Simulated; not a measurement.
# Nudged elastic band run: GeH$_{4}$OSSn

The input (input.yaml):

```yaml
crystal:
  periodic: [false, false, false]
  atoms:
    - { symbol: O, position_ang: [-0.061928, -0.367191, 1.097607] }
    - { symbol: Ge, position_ang: [0.673895, 1.149556, 0.583396] }
    - { symbol: S, position_ang: [0.258316, 0.790788, -1.610723] }
    - { symbol: Sn, position_ang: [-0.669499, -1.202761, -0.58597] }
    - { symbol: H, position_ang: [2.169883, 1.210068, 0.899422] }
    - { symbol: H, position_ang: [-0.06543, 2.372431, 1.131259] }
    - { symbol: H, position_ang: [0.14934, -2.656596, -0.915661] }
    - { symbol: H, position_ang: [-2.362278, -1.353395, -0.655131] }
basis:
  gaussian: { orbitals: def2-mTZVP }
hamiltonian:
  xc: hf
neb:
  order_check: false
  images: 7
  f_tol: 0.05
  max_iterations: 60
  spring: { min: 2.0, max: 10.0 }
  final_atoms:
    - { symbol: O, position_ang: [0.10279873, -0.21323097, 1.407793] }
    - { symbol: Ge, position_ang: [1.60244633, 0.23209232, 2.20365846] }
    - { symbol: S, position_ang: [-0.43112351, 1.39628245, -1.71108742] }
    - { symbol: Sn, position_ang: [-0.54751728, -0.61495556, -0.38541849] }
    - { symbol: H, position_ang: [2.57662221, 0.03982373, 0.93311451] }
    - { symbol: H, position_ang: [-1.53269495, 1.96185355, -1.20334017] }
    - { symbol: H, position_ang: [0.48749252, -1.75746436, -1.10310178] }
    - { symbol: H, position_ang: [-2.16572505, -1.10150115, -0.19741912] }
  initial_path:
    images:
      - { positions_ang: [[-0.061928, -0.367191, 1.097607], [0.673895, 1.149556, 0.583396], [0.258316, 0.790788, -1.610723], [-0.669499, -1.202761, -0.58597], [2.169883, 1.210068, 0.899422], [-0.06543, 2.372431, 1.131259], [0.14934, -2.656596, -0.915661], [-2.362278, -1.353395, -0.655131]] }
      - { positions_ang: [[-0.03239885, -0.44269844, 1.15490697], [0.66094664, 1.11602976, 0.67033776], [0.20287668, 0.85371529, -1.51513073], [-0.65375898, -1.17441473, -0.55976525], [2.16846641, 1.17746609, 0.94863928], [-0.06501811, 2.32538326, 0.84155945], [0.17994274, -2.59422739, -0.98253651], [-2.36875754, -1.31835383, -0.61381196]] }
      - { positions_ang: [[-0.0028697, -0.51820588, 1.21220695], [0.64799829, 1.08250352, 0.75727951], [0.14743736, 0.91664257, -1.41953846], [-0.63801895, -1.14606846, -0.5335605], [2.16704982, 1.14486417, 0.99785655], [-0.06460623, 2.27833553, 0.55185989], [0.21054548, -2.53185879, -1.04941202], [-2.37523708, -1.28331266, -0.57249293]] }
      - { positions_ang: [[0.02665945, -0.59371332, 1.26950692], [0.63504993, 1.04897729, 0.84422127], [0.09199805, 0.97956986, -1.32394618], [-0.62227893, -1.1177222, -0.50735576], [2.16563323, 1.11226226, 1.04707383], [-0.06419434, 2.23128779, 0.26216034], [0.24114822, -2.46949018, -1.11628752], [-2.38171662, -1.24827149, -0.53117389]] }
      - { positions_ang: [[0.05618861, -0.66922076, 1.32680689], [0.62210158, 1.01545105, 0.93116303], [0.03655873, 1.04249714, -1.22835391], [-0.6065389, -1.08937593, -0.48115101], [2.16421665, 1.07966035, 1.09629111], [-0.06378245, 2.18424005, -0.02753922], [0.27175096, -2.40712157, -1.18316303], [-2.38819616, -1.21323033, -0.48985485]] }
      - { positions_ang: [[0.06784114, -0.55522331, 1.34705342], [0.86718776, 0.81961137, 1.24928688], [-0.08036183, 1.13094347, -1.34903729], [-0.5917835, -0.97077084, -0.45721788], [2.26731804, 0.81970119, 1.05549696], [-0.43101058, 2.12864343, -0.32148945], [0.32568635, -2.24470727, -1.16314772], [-2.33257838, -1.18529803, -0.41674592]] }
      - { positions_ang: [[0.07949367, -0.44122587, 1.36729995], [1.11227395, 0.62377168, 1.56741074], [-0.19728239, 1.21938979, -1.46972066], [-0.57702809, -0.85216574, -0.43328475], [2.37041943, 0.55974204, 1.01470281], [-0.7982387, 2.0730468, -0.61543969], [0.37962174, -2.08229297, -1.14313241], [-2.27696061, -1.15736574, -0.34363699]] }
      - { positions_ang: [[0.0911462, -0.32722842, 1.38754647], [1.35736014, 0.427932, 1.8855346], [-0.31420295, 1.30783612, -1.59040404], [-0.56227268, -0.73356065, -0.40935162], [2.47352082, 0.29978288, 0.97390866], [-1.16546683, 2.01745018, -0.90938993], [0.43355713, -1.91987867, -1.1231171], [-2.22134283, -1.12943344, -0.27052805]] }
      - { positions_ang: [[0.10279873, -0.21323097, 1.407793], [1.60244633, 0.23209232, 2.20365846], [-0.43112351, 1.39628245, -1.71108742], [-0.54751728, -0.61495556, -0.38541849], [2.57662221, 0.03982373, 0.93311451], [-1.53269495, 1.96185355, -1.20334017], [0.48749252, -1.75746436, -1.10310178], [-2.16572505, -1.10150115, -0.19741912]] }
```

Run as:

```bash
$ dft run input.yaml --threads 2 --pin off --max-ram 3072MiB --backend cpu --events-out ev --progress --plain --runs-dir out
```

Output, in part (warnings, iteration lines, the closing report on the highest movable image, with atoms numbered from 0):

```
NEB end point (image 0): max|allowed force component| = 1.946e-2 eV/Å (the criterion of neb.relax_end_points is 1.000e-2)
NEB end point (image 8): max|allowed force component| = 1.887e-2 eV/Å (the criterion of neb.relax_end_points is 1.000e-2)
NEB iter   1: max|band force component| = 1.378e1 eV/Å  barrier→ = 4.2467 eV  barrier← = 3.3571 eV  Δτ_max = 0.2000 Å  (383 SCF iters)
NEB iter   2: max|band force component| = 5.430e0 eV/Å  barrier→ = 3.5084 eV  barrier← = 2.6188 eV  Δτ_max = 0.2000 Å  (281 SCF iters)
NEB iter   3: max|band force component| = 2.294e0 eV/Å  barrier→ = 3.1253 eV  barrier← = 2.2357 eV  Δτ_max = 0.2000 Å  (274 SCF iters)
NEB iter   4: max|band force component| = 6.419e-1 eV/Å  barrier→ = 3.0480 eV  barrier← = 2.1584 eV  Δτ_max = 0.0502 Å  (277 SCF iters)
NEB iter   5: max|band force component| = 1.048e0 eV/Å  barrier→ = 3.0384 eV  barrier← = 2.1488 eV  Δτ_max = 0.0253 Å  (281 SCF iters)
NEB iter   6: max|band force component| = 3.840e-1 eV/Å  barrier→ = 3.0261 eV  barrier← = 2.1366 eV  CI = image 3  Δτ_max = 0.0442 Å  (281 SCF iters)
NEB iter   7: max|band force component| = 1.206e-1 eV/Å  barrier→ = 3.0253 eV  barrier← = 2.1358 eV  CI = image 3  Δτ_max = 0.0483 Å  (280 SCF iters)
NEB iter   8: max|band force component| = 9.344e-2 eV/Å  barrier→ = 3.0242 eV  barrier← = 2.1346 eV  CI = image 3  Δτ_max = 0.0398 Å  (282 SCF iters)
NEB iter   9: max|band force component| = 1.006e-1 eV/Å  barrier→ = 3.0235 eV  barrier← = 2.1339 eV  CI = image 3  Δτ_max = 0.0200 Å  (275 SCF iters)
NEB iter  10: max|band force component| = 1.002e-1 eV/Å  barrier→ = 3.0233 eV  barrier← = 2.1337 eV  CI = image 3  Δτ_max = 0.0200 Å  (244 SCF iters)
NEB iter  11: max|band force component| = 6.735e-2 eV/Å  barrier→ = 3.0232 eV  barrier← = 2.1336 eV  CI = image 3  Δτ_max = 0.0199 Å  (226 SCF iters)
NEB iter  12: max|band force component| = 5.574e-2 eV/Å  barrier→ = 3.0232 eV  barrier← = 2.1336 eV  CI = image 3  Δτ_max = 0.0097 Å  (212 SCF iters)
NEB iter  13: max|band force component| = 2.615e-2 eV/Å  barrier→ = 3.0232 eV  barrier← = 2.1336 eV  CI = image 3  Δτ_max = 0.0000 Å  (498 SCF iters)
Total energy: -75196.19375885 eV, -2763.4091508270 hartree
Atom 0 at     0.135194    -0.519747     1.167981 Å, force    -0.000107     0.000256     0.000192 eV/Å
Atom 1 at     0.713251     1.124834     1.140349 Å, force     0.001018    -0.001614     0.000135 eV/Å
Atom 2 at     0.052094     1.047115    -1.550144 Å, force     0.001434     0.000465     0.000569 eV/Å
Atom 3 at    -0.656670    -1.032146    -0.582781 Å, force    -0.000463    -0.001055     0.000693 eV/Å
Atom 4 at     2.250115     1.082994     1.297047 Å, force    -0.000306     0.000303    -0.000620 eV/Å
Atom 5 at    -0.193072     1.911572     0.030630 Å, force    -0.001715     0.000700    -0.000833 eV/Å
Atom 6 at     0.126154    -2.424313    -1.170805 Å, force     0.000613     0.000299    -0.000275 eV/Å
Atom 7 at    -2.334767    -1.247409    -0.388079 Å, force    -0.000476     0.000646     0.000140 eV/Å
Dipole moment:    -0.062955    -0.136557     0.363757 e Å
```

It converged. Neighbouring images differ by up to 1.3 eV, so the band resolves the path poorly. Another band between the same ends (7 images) ends at a top of the same energy, where a vibrational analysis finds 1 clearly imaginary mode. The orbitals stay closed-shell, which can raise the energy where a bond breaks towards radicals; this wasn't checked here.

Final band (atoms are numbered from 1 in the order of the input):

| image | path coordinate (Å) | energy (kJ/mol) | Ge2–S3 (Å) | Ge2–H6 (Å) | S3–H6 (Å) |
| --- | --- | --- | --- | --- | --- |
| 0 | 0.00 | 0.0 | 2.26 | 1.53 | 3.18 |
| 1 | 0.98 | 112.8 | 2.42 | 1.50 | 2.44 |
| 2 | 1.36 | 236.1 | 2.64 | 1.52 | 2.11 |
| 3 | 1.66 | 291.7 | 2.77 | 1.63 | 1.82 |
| 4 | 1.94 | 234.8 | 2.86 | 1.86 | 1.53 |
| 5 | 2.30 | 156.1 | 3.16 | 2.27 | 1.36 |
| 6 | 2.89 | 115.3 | 3.75 | 2.99 | 1.34 |
| 7 | 3.79 | 91.9 | 4.34 | 4.03 | 1.34 |
| 8 | 5.04 | 85.8 | 4.56 | 4.94 | 1.34 |

Time of the run: 5.4 min on 2 threads of Arm Neoverse V1 (shared host), peak memory 0.38 GiB.
